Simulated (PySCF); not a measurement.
Isomers of C5H7F2NOSi, one conformer each; single-point electronic energies without zero-point terms and without any empirical dispersion term.

Computed with PySCF at PBE0/pcSseg-1, non-relativistic, each on one gas-phase PBE0-D3(BJ)/def2-SVP geometry that isn't relaxed in the solvent. The solvent is an IEF-PCM continuum (van der Waals radii × 1.2). Only the electrostatic response of the medium enters.

```tsv
isomer	relative energy, gas (kcal/mol)	dipole (D)
`N#C[C@]1(C(F)F)CO[SiH2]C1`	0.0	3.60
`N#C[Si@@H]1C[C@@H](F)OC[C@@H]1F`	14.0	3.44
`N#C[Si@@H]1C[C@@H](F)OC[C@H]1F`	14.8	3.20
`N#C[Si@@H]1C[C@H](F)OC[C@@H]1F`	15.4	5.13
```

Q: How do the relative energies look in dichloromethane (ε = 8.93)?

A: 
```tsv
isomer	relative energy, solvent (kcal/mol)	E(solvent) − E(gas) (kcal/mol)	dipole in solvent (D)
`N#C[C@]1(C(F)F)CO[SiH2]C1`	0.0	-7.0	4.57
`N#C[Si@@H]1C[C@@H](F)OC[C@@H]1F`	12.9	-8.1	4.29
`N#C[Si@@H]1C[C@@H](F)OC[C@H]1F`	14.4	-7.4	3.94
`N#C[Si@@H]1C[C@H](F)OC[C@@H]1F`	14.3	-8.2	6.52
```

The lowest stays, but the order above it changes. Conformers: `[N:1]#[C:2][C@:3]1([CH:4]([F:5])[F:6])[CH2:7][O:8][SiH2:9][CH2:10]1` with C2–C3–C4–F5 -65°, C2–C3–C7–O8 -78°, C3–C7–O8–Si9 -27°, C7–O8–Si9–C10 5°, O8–Si9–C10–C3 18°; `[N:1]#[C:2][Si@@H:3]1[CH2:4][C@@H:5]([F:6])[O:7][CH2:8][C@@H:9]1[F:10]` with C2–Si3–C4–C5 -161°, Si3–C4–C5–F6 -63°, C4–C5–O7–C8 -70°, C5–O7–C8–C9 65°; `[N:1]#[C:2][Si@@H:3]1[CH2:4][C@@H:5]([F:6])[O:7][CH2:8][C@H:9]1[F:10]` with C2–Si3–C4–C5 -159°, Si3–C4–C5–F6 -68°, C4–C5–O7–C8 -70°, C5–O7–C8–C9 72°; `[N:1]#[C:2][Si@@H:3]1[CH2:4][C@H:5]([F:6])[O:7][CH2:8][C@@H:9]1[F:10]` with C2–Si3–C4–C5 -75°, Si3–C4–C5–F6 72°, C4–C5–O7–C8 69°, C5–O7–C8–C9 -74°. The gains span 1.2 kcal/mol, the gas-phase energies 15.4 kcal/mol.

Run times: 8 timed runs behind this (PBE0/pcSseg-1 NMR shielding; inputs of 17 atoms) took 26 to 87 s of wall time each (median 39 s), on one thread of various Arm Neoverse and Intel Xeon processors. The hosts were shared with other jobs.
